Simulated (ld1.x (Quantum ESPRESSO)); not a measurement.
Es, PAW: configuration errors across variants

ld1.x (Quantum ESPRESSO) 7.5 input, shortened:

```
&input
   title='Es', zed=99., rel=1, dft='PBE', iswitch=3,
   config='[Rn] 5f11 6d0 7s1.5 7p0.5'
 /
 &inputp
   pseudotype=3, lpaw=.true., tm=.true., lloc=-1, rcloc=2.30,
   nlcc=.true., rcore=0.85,
   which_augfun='PSQ', rmatch_augfun_nc=.true.
 /
8
6S  1  0   2.00   0.00  1.85  2.00  0.0
7S  2  0   1.50   0.00  1.85  2.00  0.0
6P  2  1   6.00   0.00  2.15  2.60  0.0
7P  3  1   0.50   0.00  2.15  2.60  0.0
6D  3  2   0.00   0.00  3.95  4.20  0.0
6D  3  2   0.00   0.65  3.95  4.20  0.0
5F  4  3  11.00   0.00  1.40  1.50  0.0
5F  4  3   0.00   3.25  1.40  1.50  0.0
 &test
   configts(1)='5f11 6s2 6p6 6d0 7s1.5 7p0.5'
 /
```

All-electron excitation energies from the reference (eV): (1) 5f11 6s2 6p6 6d0 7s2 7p0 -1.618; (2) 5f11 6s2 6p6 6d0 7s1 7p0 5.045; (3) 5f11 6s2 6p6 6d0 7s0 7p0 17.525; (4) 5f11 6s2 6p6 6d0 7s1.5 7p0 1.032; (5) 5f11 6s2 6p6 6d0 7s0 7p2 5.337.

The overlap operator is not positive definite (basis up to 400 Ry) in “base”, “all radii but the core radius scaled by about 0.81 (s 1.62, p 2.10, d 3.40, f 1.22 bohr, rcut 1.50/1.74/3.20/1.14); local potential all-electron potential smoothed inside 1.86 bohr (lloc = -1)”, “all radii but the core radius scaled by about 0.90 (s 1.80, p 2.34, d 3.80, f 1.36 bohr, rcut 1.68/1.94/3.58/1.26); local potential all-electron potential smoothed inside 2.08 bohr (lloc = -1)”, “all radii but the core radius scaled by about 0.97 (s 1.94, p 2.50, d 4.06, f 1.44 bohr, rcut 1.78/2.08/3.82/1.36); local potential all-electron potential smoothed inside 2.22 bohr (lloc = -1)”, “all radii but the core radius scaled by about 1.03 (s 2.06, p 2.68, d 4.34, f 1.54 bohr, rcut 1.90/2.22/4.08/1.44); local potential all-electron potential smoothed inside 2.38 bohr (lloc = -1)”, “all radii but the core radius scaled by about 1.10 (s 2.20, p 2.86, d 4.62, f 1.66 bohr, rcut 2.04/2.36/4.36/1.54); local potential all-electron potential smoothed inside 2.54 bohr (lloc = -1)”, “all radii but the core radius scaled by about 1.17 (s 2.34, p 3.04, d 4.92, f 1.76 bohr, rcut 2.16/2.52/4.62/1.64); local potential all-electron potential smoothed inside 2.70 bohr (lloc = -1)”, “all radii but the core radius scaled by about 1.23 (s 2.46, p 3.20, d 5.18, f 1.84 bohr, rcut 2.28/2.64/4.86/1.72); local potential all-electron potential smoothed inside 2.84 bohr (lloc = -1)”, “all radii but the core radius scaled by about 1.31 (s 2.62, p 3.40, d 5.48, f 1.96 bohr, rcut 2.42/2.80/5.16/1.82); local potential all-electron potential smoothed inside 3.00 bohr (lloc = -1)”. Such files are unfit for use, however small their errors in these radial tests.

1 further variants failed, have other tests or too few solved ones, and are left out.

Errors AE − PS in meV (a dash: test not solved or not reliable):

```csv
change,(1),(2),(3),(4),(5),bound ghosts
base,+1.5,-4.0,-13,-0.6,-4.3,not determined (overlap not positive)
"all radii but the core radius scaled by about 0.81 (s 1.62, p 2.10, d 3.40, f 1.22 bohr, rcut 1.50/1.74/3.20/1.14); local potential all-electron potential smoothed inside 1.86 bohr (lloc = -1)",+1.3,-4.1,-13,-0.8,-5.1,not determined (overlap not positive)
"all radii but the core radius scaled by about 0.90 (s 1.80, p 2.34, d 3.80, f 1.36 bohr, rcut 1.68/1.94/3.58/1.26); local potential all-electron potential smoothed inside 2.08 bohr (lloc = -1)",+1.4,-4.0,-13,-0.8,-4.8,not determined (overlap not positive)
"all radii but the core radius scaled by about 0.97 (s 1.94, p 2.50, d 4.06, f 1.44 bohr, rcut 1.78/2.08/3.82/1.36); local potential all-electron potential smoothed inside 2.22 bohr (lloc = -1)",-65,-56,-36,–,–,not determined (overlap not positive)
"all radii but the core radius scaled by about 1.03 (s 2.06, p 2.68, d 4.34, f 1.54 bohr, rcut 1.90/2.22/4.08/1.44); local potential all-electron potential smoothed inside 2.38 bohr (lloc = -1)",+1.5,-4.1,-13,-0.7,-3.5,not determined (overlap not positive)
"all radii but the core radius scaled by about 1.10 (s 2.20, p 2.86, d 4.62, f 1.66 bohr, rcut 2.04/2.36/4.36/1.54); local potential all-electron potential smoothed inside 2.54 bohr (lloc = -1)",+1.3,-4.4,-15,-0.9,+60,not determined (overlap not positive)
"all radii but the core radius scaled by about 1.17 (s 2.34, p 3.04, d 4.92, f 1.76 bohr, rcut 2.16/2.52/4.62/1.64); local potential all-electron potential smoothed inside 2.70 bohr (lloc = -1)",+20,-2.1,-2.9,+6.8,–,not determined (overlap not positive)
"all radii but the core radius scaled by about 1.23 (s 2.46, p 3.20, d 5.18, f 1.84 bohr, rcut 2.28/2.64/4.86/1.72); local potential all-electron potential smoothed inside 2.84 bohr (lloc = -1)",+10,-3.1,-12,+3.0,–,not determined (overlap not positive)
"all radii but the core radius scaled by about 1.31 (s 2.62, p 3.40, d 5.48, f 1.96 bohr, rcut 2.42/2.80/5.16/1.82); local potential all-electron potential smoothed inside 3.00 bohr (lloc = -1)",+16,-3.0,-11,+5.2,–,not determined (overlap not positive)
```

Question: Give the same row for: all radii but the core radius scaled by about 0.76 (s 1.52, p 1.96, d 3.18, f 1.14 bohr, rcut 1.40/1.62/2.98/1.06); local potential all-electron potential smoothed inside 1.74 bohr (lloc = -1).

Answer: +1.4, -3.9, -12, -0.7, -4.6; bound ghosts: none.

Time and hardware: 10 timed runs behind this took 2.8 to 4.3 s of wall time each (median 3.3 s), on one thread (processor not recorded).
